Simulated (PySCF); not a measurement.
Sm(HCOO)3 at several levels of theory

Computed with PySCF 2.14.0 (density fitting, no spin-orbit coupling) at the geometry relaxed with B3LYP:

```xyz
13
Sm(HCOO)3 (singlet in the valence; each metal's 4f electrons, 5 of them, lie in its core potential, out of spins and levels)
Sm    0.0000    0.0000    0.0000
O     2.1270   -0.1654    1.0913
O     2.1270    0.1654   -1.0913
C     2.7463    0.0000    0.0000
H     3.8571    0.0000    0.0000
O    -0.9203    1.9247    1.0913
O    -1.2067    1.7593   -1.0913
C    -1.3732    2.3784    0.0000
H    -1.9286    3.3404    0.0000
O    -1.2067   -1.7593    1.0913
O    -0.9202   -1.9247   -1.0913
C    -1.3731   -2.3784    0.0000
H    -1.9286   -3.3404    0.0000
```

| level | basis | state | HOMO (eV) | gap (eV) | charge on Sm1 (e) | population of f-type functions on Sm1 (polarisation alone where 4f lies in the core) | dipole about the centre of mass (D) | largest force component (eV/Å) |
| --- | --- | --- | --- | --- | --- | --- | --- | --- |
| B3LYP | Sm lcecp-1-SVP with ECP51, O def2-SVP, C def2-SVP, H def2-SVP | singlet | -8.57 | 7.41 | 1.18 | 0.08 | 0.00 | 0.01 |
| CAM-B3LYP | the same | singlet | -10.32 | 10.55 | 1.20 | 0.08 | 0.00 | 0.43 |
| BLYP | the same | singlet | -7.00 | 5.21 | 0.99 | 0.08 | 0.00 | 0.97 |
| TPSSh | the same | singlet | -7.92 | 6.57 | 1.22 | 0.08 | 0.00 | 0.22 |
| B3LYP | Sm lcecp-1-TZVP with ECP51, O def2-TZVP, C def2-TZVP, H def2-TZVP | singlet | -8.63 | 7.40 | 1.64 | 0.10 | 0.00 | 0.38 |

In the lcecp rows the 4f levels are missing from HOMO and gap, and the state counts the valence alone.

Charges are Mulliken's, which hang on the basis. The relaxation used the grid (50, 194), these runs (75, 302) or, all-electron (x2c bases, spin-free X2C Hamiltonian), (99, 590).

Problem. What does wB97X with Sm lcecp-1-SVP with ECP51, O def2-SVP, C def2-SVP, H def2-SVP give here?

Solution. state singlet, HOMO (eV) -11.35, gap (eV) 12.64, charge on Sm1 (e) 1.27, population of f-type functions on Sm1 (polarisation alone where 4f lies in the core) 0.08, dipole about the centre of mass (D) 0.00, largest force component (eV/Å) 0.36. Time: 16 s on 4 threads of Arm Neoverse V1 (shared host), from an already converged density.

In the first row's basis the gap widens with exact exchange: 5.2 eV for BLYP (none); 6.6 to 7.4 eV for TPSSh, B3LYP (a fixed share); 10.5 to 12.6 eV for CAM-B3LYP, wB97X (rising or full at long range).

An lcecp potential fixes the number of 4f electrons, so in runs with it no electron can move into or out of that shell.
